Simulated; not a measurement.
Reaction (redistribution): `C[SiH](F)[SiH2]Cl` + `[BH2][AlH][OH]` → `B[SiH2][SiH](C)F` + `[OH][AlH][Cl]`

Calculated with an electronic-structure code (gas phase, PBE0-D4/def2-TZVP geometries, no zero-point term in ΔE). CCSD(T)/CBS adds triple-zeta CCSD(T) − MP2 to the extrapolated MP2 energy (def2 sets, frozen cores). This one scheme is used for every species. Functionals use def2-TZVPP. One conformer a species, not always the lowest.

```
            species  revPBE-D4 energy (Eh)
`C[SiH](F)[SiH2]Cl`            -1180.72924
   `[BH2][AlH][OH]`             -344.87707
 `B[SiH2][SiH](C)F`             -746.56629
    `[OH][AlH][Cl]`             -779.07892
```

(1) Work out ΔE.

Largest T1 diagnostic among the species: 0.013.

Answers

(1) ΔE = (-746.56629) + (-779.07892) − (-1180.72924) − (-344.87707) = -0.03890 Eh = -24.4 kcal/mol. CCSD(T)/CBS gives -23.7 kcal/mol.

In def2-TZVPP, CCSD(T) changes the Hartree–Fock value by −1.8 kcal/mol (the triples alone add −0.4 kcal/mol) and MP2 changes it by −2.0 kcal/mol. At CCSD(T), def2-SVP lies −2.0 kcal/mol from the extrapolated value and def2-TZVPP −0.5 kcal/mol.

Wall times of runs on species here: PBE0-D4/def2-TZVP vibrational analysis (4 runs), 18 s to 2.6 min each. They ran on 2 to 4 threads of various AMD EPYC, Arm Neoverse and Intel Xeon processors (where recorded). Some shared hosts; development build.
